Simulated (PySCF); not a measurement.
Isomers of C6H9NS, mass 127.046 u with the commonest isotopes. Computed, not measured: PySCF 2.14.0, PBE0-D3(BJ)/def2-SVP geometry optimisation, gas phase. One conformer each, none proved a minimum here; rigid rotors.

**Question.** Order these by rotational constant B, largest first.
A. `[N:1]#[C:2][C:3]1([SH:4])[CH2:5][CH2:6][CH2:7][CH2:8]1` with C2–C3–S4–H -57°, C2–C3–C5–C6 105°, C3–C5–C6–C7 37°, C5–C6–C7–C8 -44°, C6–C7–C8–C3 34°
B. `[H]/[N:1]=[CH:2]\[C@H:3]1[CH2:4][CH2:5][C:6](=[S:7])[CH2:8]1` with N1–C2–C3–C4 116°, C2–C3–C4–C5 83°, C3–C4–C5–C6 28°, C4–C5–C6–S7 171°, C5–C6–C8–C3 -14°
C. `[CH3:1][CH:2]([CH3:3])[c:4]1[cH:5][cH:6][s:7][n:8]1` with C1–C2–C4–C5 -63°

**Answer.** A (1540 MHz), C (1072 MHz), B (986.2 MHz).

**Question.** Order these by rotational constant C, smallest first.
A. `[H]/[N:1]=[CH:2]\[C@H:3]1[CH2:4][CH2:5][C:6](=[S:7])[CH2:8]1` with N1–C2–C3–C4 116°, C2–C3–C4–C5 83°, C3–C4–C5–C6 28°, C4–C5–C6–S7 171°, C5–C6–C8–C3 -14°
B. `[CH3:1][CH:2]([CH3:3])[c:4]1[cH:5][cH:6][s:7][n:8]1` with C1–C2–C4–C5 -63°
C. `[N:1]#[C:2][C:3]1([SH:4])[CH2:5][CH2:6][CH2:7][CH2:8]1` with C2–C3–S4–H -57°, C2–C3–C5–C6 105°, C3–C5–C6–C7 37°, C5–C6–C7–C8 -44°, C6–C7–C8–C3 34°
D. `[CH3:1][C@@H:2]([SH:3])[C@@H:4]1[CH2:5][C@@H:6]1[C:7]#[N:8]` with C1–C2–S3–H -55°, C1–C2–C4–C5 157°

**Answer.** A (889.0 MHz), D (922.7 MHz), B (1030 MHz), C (1192 MHz).

**Question.** Order these by rotational constant A, smallest first.
A. `[CH3:1][CH:2]([CH3:3])[c:4]1[cH:5][cH:6][s:7][n:8]1` with C1–C2–C4–C5 -63°
B. `[H]/[N:1]=[CH:2]\[C@H:3]1[CH2:4][CH2:5][C:6](=[S:7])[CH2:8]1` with N1–C2–C3–C4 116°, C2–C3–C4–C5 83°, C3–C4–C5–C6 28°, C4–C5–C6–S7 171°, C5–C6–C8–C3 -14°
C. `[N:1]#[C:2][C:3]1([SH:4])[CH2:5][CH2:6][CH2:7][CH2:8]1` with C2–C3–S4–H -57°, C2–C3–C5–C6 105°, C3–C5–C6–C7 37°, C5–C6–C7–C8 -44°, C6–C7–C8–C3 34°
D. `[CH3:1][C@@H:2]([SH:3])[C@@H:4]1[CH2:5][C@@H:6]1[C:7]#[N:8]` with C1–C2–S3–H -55°, C1–C2–C4–C5 157°

**Answer.** C (2193 MHz), D (2858 MHz), B (3620 MHz), A (3927 MHz).

```tsv
SMILES	point group	Ia (u·Å²)	Ib (u·Å²)	Ic (u·Å²)	κ	μa (D)	μb (D)	μc (D)
N#CC1(S)CCCC1	C1	230.44	328.26	424.02	-0.31	2.99	1.97	0.62
CC(C)c1ccsn1	Cs	128.70	471.42	490.83	-0.97	0.51	2.19	0.00
[H]/N=C\[C@H]1CCC(=S)C1	C1	139.60	512.45	568.51	-0.93	0.92	2.26	1.91
C[C@@H](S)[C@@H]1C[C@@H]1C#N	C1	176.84	464.42	547.73	-0.83	1.50	1.29	1.87
```

Cost: 4 timed runs behind this (PBE0-D3(BJ)/def2-SVP geometry optimisation; inputs of 17 atoms) took 43 to 74 s of wall time each, on one thread of AMD EPYC 7R13 or AMD EPYC 9R45 (where recorded). Some hosts were shared, so the times are rough.
